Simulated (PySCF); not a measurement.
NICS in rings of unrelated molecules.

Definitions: NICS(0) = −σiso at the ring centroid; NICS(1) = −σiso and NICS(1)zz = −σzz at ±1 Å along the ring normal z. Level: GIAO PBE0/pcSseg-1 (PySCF, non-relativistic, gas phase) on the GFN2-xTB geometries, one conformer each. Atom numbers follow the mapped SMILES.

**Question.** Order these rings by mean NICS(1)zz, lowest (most negative) first (ppm).
A. ring C2–C3–C5–C6–C7 in `[CH3:1][C@H:2]1[C:3](=[O:4])[CH:5]=[CH:6][C:7]1=[S:8]`
B. ring C4–C5–C7–C8–C9–C10 in `[O:1]=[C:2]([OH:3])[c:4]1[c:5]([F:6])[cH:7][cH:8][c:9]2[c:10]1[CH2:11]2`
C. ring C4–C5–C6–C7–S8 in `[CH3:1][C:2](=[O:3])[c:4]1[cH:5][cH:6][cH:7][s:8]1`
D. ring C3–C4–N5–N6–S7 in `[CH2:1]=[CH:2][c:3]1[cH:4][n:5][n:6][s:7]1`

**Answer.** D (-28.8), C (-25.9), B (-24.0), A (-3.9).

```tsv
SMILES	ring	NICS(0)	NICS(1)	NICS(1)zz	HOMA	rms pucker (Å)	ring atoms with four or more neighbours
C=Cc1cnns1	5-membered ring with 2 N and S; formal bonds all aromatic	-10.8	-12.2	-28.8	–	0.00	0
CC(=O)c1cccs1	5-membered ring with S; formal bonds all aromatic	-12.0	-11.3	-25.9	0.85	0.00	0
O=C(O)c1c(F)ccc2c1C2	6-membered carbocycle; formal bonds all aromatic	-9.2	-11.1	-24.0	0.85	0.00	0
C[C@H]1C(=O)C=CC1=S	5-membered carbocycle; formal bonds 1 double, 4 single	9.6	-2.1	-3.9	–	0.00	1
```

NICS(0) gives another order. The isotropic NICS(1) gives the same order. HOMA uses Krygowski's 1993 parameters; it is left out where a ring has a four-coordinate atom, a triple bond, no multiple bond or a kind of bond without parameters. NICS(1) and NICS(1)zz are means over the two faces.

Run times: 4 timed runs behind this (PBE0/pcSseg-1 NMR shielding; inputs of 11 to 16 atoms) needed 24 to 59 s of wall time each, on one thread of Arm Neoverse N1 (where recorded). Some hosts were shared with other jobs, which can slow a run.
